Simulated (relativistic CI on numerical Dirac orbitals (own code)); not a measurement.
**Ra XLIX: computed level list**

Calculated at this level of theory: Dirac-Coulomb-Breit CI, KLI orbitals optimised for each configuration, a model potential for QED, unscaled Slater integrals (own radial code, finite nucleus).

CI space (outside the closed core [Ar] 3d10): 4s2 4p6 4d4, 4s2 4p6 4d3 4f, 4s2 4p5 4d5, 4s 4p6 4d5, 4s 4p6 4d4 4f, 4s2 4p6 4d3 5s, 4s2 4p6 4d3 5d, 4s2 4p6 4d3 5g, 4p6 4d6, 4p5 4d7, 4s2 4p6 4d2 5s2, 4s2 4p6 4d 4f 5s2, 4s 4p6 4d2 4f 5s2, 4s2 4p6 4d 5s2 5d. Double excitations out of closed p, d and f shells are left out; levels of such configurations are missing from the list, as are those of other unlisted configurations, and high levels can miss mixing partners.

The lowest level is 4s2 4p6 4d4 3P_0, with 61 % of that term; Hund's rules for 4s2 4p6 4d4 give 5D with J = 0, of which the calculation keeps J, while another term leads.

| No. | Configuration | Term | J | E (eV) | % | Next component (%) | Landé g |
| --- | --- | --- | --- | --- | --- | --- | --- |
| 1 | 4s2 4p6 4d4 | 3P | 0 | 0.000 | 61 | 24 5D |  |
| 2 | 4s2 4p6 4d4 | 5D | 1 | 41.083 | 56 | 44 3P | 1.494 |
| 3 | 4s2 4p6 4d4 | 3F | 4 | 47.859 | 28 | 25 1G | 1.059 |
| 4 | 4s2 4p6 4d4 | 5D | 2 | 49.323 | 29 | 19 3D | 1.189 |
| 5 | 4s2 4p6 4d4 | 3F | 3 | 50.963 | 31 | 20 3G | 1.107 |
| 6 | 4s2 4p6 4d4 | 5D | 0 | 86.772 | 67 | 23 1S |  |
| 7 | 4s2 4p6 4d4 | 5D | 2 | 86.905 | 56 | 13 3P | 1.310 |
| 8 | 4s2 4p6 4d4 | 3H | 4 | 88.761 | 40 | 34 5D | 1.140 |
| 9 | 4s2 4p6 4d4 | 5D | 3 | 89.456 | 49 | 29 3G | 1.187 |
| 10 | 4s2 4p6 4d4 | 3H | 5 | 91.868 | 66 | 34 3G | 1.083 |
| 11 | 4s2 4p6 4d4 | 1I | 6 | 93.781 | 55 | 45 3H | 1.069 |
| 12 | 4s2 4p6 4d4 | 3D | 1 | 94.116 | 44 | 39 3P | 1.052 |
| 13 | 4s2 4p6 4d4 | 3F | 3 | 95.732 | 45 | 21 3D | 1.057 |
| 14 | 4s2 4p6 4d4 | 3G | 4 | 96.443 | 53 | 40 1G | 1.033 |
| 15 | 4s2 4p6 4d4 | 3F | 2 | 97.145 | 34 | 29 3P | 1.072 |
| 16 | 4s2 4p6 4d4 | 3F | 2 | 103.763 | 52 | 28 3P | 0.972 |
| 17 | 4s2 4p6 4d4 | 3F | 4 | 106.404 | 65 | 29 1G | 1.177 |
| 18 | 4s2 4p6 4d4 | 1D | 2 | 112.974 | 47 | 27 3P | 1.101 |
| 19 | 4s2 4p6 4d4 | 1S | 0 | 121.733 | 50 | 49 3P |  |
| 20 | 4s2 4p6 4d4 | 5D | 4 | 134.590 | 41 | 24 3H | 1.175 |
| 21 | 4s2 4p6 4d4 | 3F | 3 | 135.111 | 41 | 34 5D | 1.216 |
| 22 | 4s2 4p6 4d4 | 3D | 1 | 137.696 | 46 | 29 3P | 1.033 |
| 23 | 4s2 4p6 4d4 | 3G | 5 | 138.832 | 66 | 34 3H | 1.137 |
| 24 | 4s2 4p6 4d4 | 3H | 6 | 139.412 | 55 | 45 1I | 1.084 |
| 25 | 4s2 4p6 4d4 | 3F | 2 | 142.809 | 45 | 37 3P | 1.060 |
| 26 | 4s2 4p6 4d4 | 3D | 3 | 143.892 | 37 | 30 1F | 1.087 |
| 27 | 4s2 4p6 4d4 | 1S | 0 | 147.459 | 71 | 24 3P |  |
| 28 | 4s2 4p6 4d4 | 3P | 1 | 151.399 | 87 | 10 3D | 1.396 |
| 29 | 4s2 4p6 4d4 | 3F | 3 | 151.591 | 63 | 33 1F | 1.057 |
| 30 | 4s2 4p6 4d4 | 1G | 4 | 152.184 | 63 | 24 3F | 1.051 |

Energies count from the lowest computed level.

The mean weight of the leading LS term, summed over parents, in these 30 levels is 51 %, and that of the leading jj configuration (from the same eigenvectors) 98 %, so jj coupling describes them better and the LS labels are nominal.

At this charge energies of transitions that change n are usually good to better than 1 %, and those within a shell (Δn = 0) to a few per cent.

LS names give the leading component of a level, which can be under half, so a name can repeat, a term be missing and a line seem to break the LS rules.

The run behind this took 1 s (wall time) on one thread of Intel Xeon 6975P-C (Granite Rapids). The host was shared, so the time is rough.
